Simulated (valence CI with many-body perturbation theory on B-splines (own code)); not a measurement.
Results of a calculation; reference values are marked as such.
Energy levels of Ac⁷⁶⁺

Level of theory: configuration interaction combined with many-body perturbation theory (CI+MBPT): three valence electrons over a frozen Dirac-Fock core [Ne], radial functions for each j: 11 s, 11 p, 10 d, 8 f, 5 g, 2 h, with the one-electron correlation potential Σ1, the two-electron term Σ2, the three-electron term Σ3, Breit, model QED; selected CI, second order for the rest, scaled by the run's own slope (own B-spline code, finite nucleus).

No measured spectrum was set against this ion. As an estimate, large intervals hold to a few tenths of a per cent, small ones and those within an open d or f shell to about a per cent.

Levels 136 to 156 of 156, with energies above the lowest level, (3s^2 3p1/2) J=1/2. "Leading %" is the weight of the configuration and term that name the level; weights of strongly mixed levels are sums over their largest components and can fall short. In the jj column 3d3/2^4 stands for four electrons in 3d with j = 3/2.

| No. | Configuration | Term | J | E (× 10³ cm⁻¹) | Leading % | g | Second component | Leading jj |
| --- | --- | --- | --- | --- | --- | --- | --- | --- |
| 136 | 3d³ | ²D | 5/2 | 33800 | 51 | 1.190 | 25 % 3d³ ²F | 3d3/2^2 3d5/2 (99 %) |
| 137 | 3d³ | ⁴F | 7/2 | 34928 | 72 | 1.126 | 26 % 3d³ ²G | 3d3/2 3d5/2^2 (100 %) |
| 138 | 3d³ | ⁴F | 9/2 | 34972 | 48 | 1.117 | 40 % 3d³ ²H | 3d3/2 3d5/2^2 (100 %) |
| 139 | 3d³ | ⁴P | 3/2 | 35055 | 40 | 1.083 | 36 % 3d³ ²D | 3d3/2 3d5/2^2 (100 %) |
| 140 | 3d³ | ²H | 11/2 | 35059 | 100 | 1.071 |  | 3d3/2 3d5/2^2 (100 %) |
| 141 | 3d³ | ⁴P | 5/2 | 35088 | 45 | 1.319 | 35 % 3d³ ²D | 3d3/2 3d5/2^2 (99 %) |
| 142 | 3d³ | ²P | 1/2 | 35089 | 56 | 1.538 | 44 % 3d³ ⁴P | 3d3/2 3d5/2^2 (100 %) |
| 143 | 3d³ | ²F | 7/2 | 35184 | 74 | 1.067 | 23 % 3d³ ²G | 3d3/2 3d5/2^2 (100 %) |
| 144 | 3d³ | ²F | 5/2 | 35201 | 47 | 1.065 | 38 % 3d³ ²D | 3d3/2 3d5/2^2 (99 %) |
| 145 | 3d³ | ²D | 3/2 | 35448 | 85 | 0.838 | 11 % 3d³ ²P | 3d3/2 3d5/2^2 (99 %) |
| 146 | 3d³ | ²G | 9/2 | 36519 | 47 | 1.166 | 43 % 3d³ ⁴F | 3d5/2^3 (100 %) |
| 147 | 3d³ | ²P | 3/2 | 36693 | 46 | 1.160 | 36 % 3d³ ²D | 3d5/2^3 (99 %) |
| 148 | 3d³ | ²D | 5/2 | 36806 | 57 | 1.166 | 21 % 3d³ ²F | 3d5/2^3 (99 %) |
| 149 | 3s²4s | ²S | 1/2 | 38858 | 99 | 1.987 |  | 3s^2 4s (99 %) |
| 150 | 3s²4p | ²P° | 1/2 | 39677 | 99 | 0.657 |  | 3s^2 4p1/2 (99 %) |
| 151 | 3s3p4s | ⁴P° | 1/2 | 40425 | 84 | 2.342 | 15 % 3s3p4s ²P° | 3s 3p1/2 4s (99 %) |
| 152 | 3s3p4s | ⁴P° | 3/2 | 40568 | 58 | 1.543 | 41 % 3s3p4s ²P° | 3s 3p1/2 4s (100 %) |
| 153 | 3s3p4s | ²P° | 1/2 | 40696 | 94 | 0.737 | 5 % 3s3p4s ⁴P° | 3s 3p1/2 4s (100 %) |
| 154 | 3s3p4p | ⁴D | 1/2 | 41182 | 71 | 0.288 | 20 % 3s3p4p ²P | 3s 3p1/2 4p1/2 (100 %) |
| 155 | 3s3p4p | ⁴D | 3/2 | 41328 | 39 | 1.098 | 34 % 3s3p4p ²D | 3s 3p1/2 4p1/2 (100 %) |
| 156 | 3s3p4p | ⁴P | 1/2 | 41498 | 45 | 1.915 | 31 % 3s3p4p ²S | 3s 3p1/2 4p1/2 (100 %) |

Run time: the calculation behind this needed 70 s of wall time on one thread of Intel Xeon Platinum 8488C (Sapphire Rapids). The host was shared, so the time is rough.
